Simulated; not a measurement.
Reaction (cleavage of the Zn–Ga bond): `[F][Zn][GaH2]` + HBr → `[F][Zn][Br]` + `[GaH3]`

Isolated molecules relaxed with PBE0-D4/def2-TZVP; ΔE leaves out vibrations. CBS: MP2 limit from def2 TZ/QZ plus the TZ coupled-cluster correction, frozen cores. Functionals use def2-TZVPP. For Br, Ga outer-core shells are correlated without core-valence functions, which leaves a few kJ/mol of doubt a bond. Scalar relativity is left out up to krypton.

`[F][Zn][GaH2]`:

Cartesian coordinates in Å:
```
F -0.822 -1.931 -2.395
Zn -0.365 -0.859 -1.064
Ga 0.256 0.602 0.747
H 0.031 2.156 0.648
H 0.899 0.032 2.064
```

HBr:

Cartesian coordinates in Å:
```
Br 0.552 -0.323 -0.309
H -0.552 0.323 0.309
```

`[F][Zn][Br]`:

Cartesian coordinates in Å:
```
F 1.422 0.780 0.987
Zn 0.117 0.064 0.081
Br -1.539 -0.844 -1.068
```

`[GaH3]`:

Z-matrix (Å, degrees):
```
Ga
H 1 1.568
H 1 1.568 2 120.0
H 1 1.568 2 120.0 3 -179.9
```

CCSD(T)/CBS gives -0.79 eV.

(1) Another level gave -0.56 eV. Which?
A. PBE-D4/def2-TZVPP
B. r2SCAN-D4/def2-TZVPP
C. HF/def2-TZVPP
D. r2SCAN0-D4/def2-TZVPP

Largest T1 diagnostic among the species: 0.016.

Results:

(1) A. PBE-D4 -0.56, r2SCAN0-D4 -0.79, r2SCAN-D4 -0.71, HF/def2-TZVPP -1.08 eV.

In def2-TZVPP, CCSD(T) changes the Hartree–Fock value by +0.32 eV (the triples alone add +0.03 eV) and MP2 by +0.29 eV. From r2SCAN to r2SCAN0 (25 % exact exchange), in def2-TZVPP and without D4, ΔE moves by −0.07 eV.

Wall times of runs on species here (2 to 5 atoms): PBE-D4/def2-TZVPP single point (4 runs), 0.55 to 1.9 s each; r2SCAN-D4/def2-TZVPP single point (4 runs), 1.1 to 4.5 s each; r2SCAN0-D4/def2-TZVPP single point (4 runs), 0.9 to 5.5 s each; PBE0-D4/def2-TZVP vibrational analysis (4 runs), 3.5 to 67 s each. They ran on 2 to 4 threads of various AMD EPYC and Arm Neoverse processors (where recorded). Some hosts were shared, and the program was a development build.
